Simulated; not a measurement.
The numbers below are computed, except where a source is named.
All-electron atom: the francium ion Fr3+ in [Hg] 6p4. Code: a radial shooting solver on a logarithmic mesh with Libxc functionals. Model: Dirac Kohn-Sham, OLYP, spin-unpolarised, spherical densities, point nucleus; open shells fill j = l - 1/2 first.

Spin-orbit splittings of the eigenvalues, e(l+1/2) - e(l-1/2), with zeta = 2 splitting/(2l+1) and mean radii in bohr:

2p: occ. 6; splitting (eV) 2910; zeta (eV) 1940; <r> j=l-1/2 0.05011; <r> j=l+1/2 0.05966
3p: occ. 6; splitting (eV) 660.5; zeta (eV) 440.3; <r> j=l-1/2 0.1506; <r> j=l+1/2 0.1679
3d: occ. 10; splitting (eV) 137.7; zeta (eV) 55.09; <r> j=l-1/2 0.1452; <r> j=l+1/2 0.1504
4p: occ. 6; splitting (eV) 167.3; zeta (eV) 111.5; <r> j=l-1/2 0.3494; <r> j=l+1/2 0.3848
4d: occ. 10; splitting (eV) 31.16; zeta (eV) 12.46; <r> j=l-1/2 0.3847; <r> j=l+1/2 0.3957
4f: occ. 14; splitting (eV) 7.657; zeta (eV) 2.188; <r> j=l-1/2 0.3938; <r> j=l+1/2 0.3995
5p: occ. 6; splitting (eV) 35.98; zeta (eV) 23.99; <r> j=l-1/2 0.7880; <r> j=l+1/2 0.8703
5d: occ. 10; splitting (eV) 5.033; zeta (eV) 2.013; <r> j=l-1/2 1.011; <r> j=l+1/2 1.042
6p: occ. 4; splitting (eV) 5.549; zeta (eV) 3.699; <r> j=l-1/2 1.923; <r> j=l+1/2 2.138

Cost: the run behind this took 0.26 s of wall time on one thread (processor not recorded).
